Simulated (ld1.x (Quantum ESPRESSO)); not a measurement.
**Pseudopotential generation for gold (Au): PAW, LDA (PZ), scalar-relativistic.**

* Element: gold
* Generator: ld1.x (Quantum ESPRESSO) 7.5
* Type: PAW
* Functional: LDA (PZ)
* Relativity: scalar-relativistic
* Frozen core: [Kr] 4d10 4f14
* Valence charge: 19
* Reference configuration: 5s2 5p6 5d10 6s0.75 6p0 (charge +0.25)
* Partial waves: 5s (bound): rcut 1.20, rcutus 1.35 bohr; 6s (bound): rcut 1.20, rcutus 1.35 bohr; 5p (bound): rcut 1.65, rcutus 1.75 bohr; 6p (bound, empty): rcut 1.65, rcutus 1.75 bohr; 5d (bound): rcut 1.25, rcutus 1.60 bohr; 5d channel at 1.45 Ry: rcut 1.25, rcutus 1.60 bohr
* Local potential: all-electron potential smoothed inside 1.15 bohr (lloc = -1)
* Core correction: Bessel-smoothed model core inside 1.00 bohr
* Augmentation charge: GAUSS, radius 0.90 bohr

All-electron outer shells of the reference configuration (LDA (PZ), scalar-relativistic, ld1.x):

```json
{"shell": "4d", "level (eV)": "-327.89", "outermost node (bohr)": "0.20", "outermost maximum (bohr)": "0.41"}
{"shell": "5s", "level (eV)": "-110.80", "outermost node (bohr)": "0.48", "outermost maximum (bohr)": "0.84"}
{"shell": "4f", "level (eV)": "-83.61", "outermost node (bohr)": "–", "outermost maximum (bohr)": "0.37"}
{"shell": "5p", "level (eV)": "-62.10", "outermost node (bohr)": "0.52", "outermost maximum (bohr)": "0.96"}
{"shell": "5d", "level (eV)": "-9.14", "outermost node (bohr)": "0.56", "outermost maximum (bohr)": "1.21"}
{"shell": "6s", "level (eV)": "-7.89", "outermost node (bohr)": "1.11", "outermost maximum (bohr)": "2.29"}
{"shell": "6p", "level (eV)": "-2.26", "outermost node (bohr)": "1.32", "outermost maximum (bohr)": "3.30"}
```

Does the generator finish with these settings?

No. ld1.x (Quantum ESPRESSO) 7.5 stopped with "new_paw_hamiltonian: negative rho": the spherical valence density built from the smooth waves and the augmentation charge turned negative at some radius.

The run behind this lasted 0.67 s of wall time on one thread (processor not recorded).
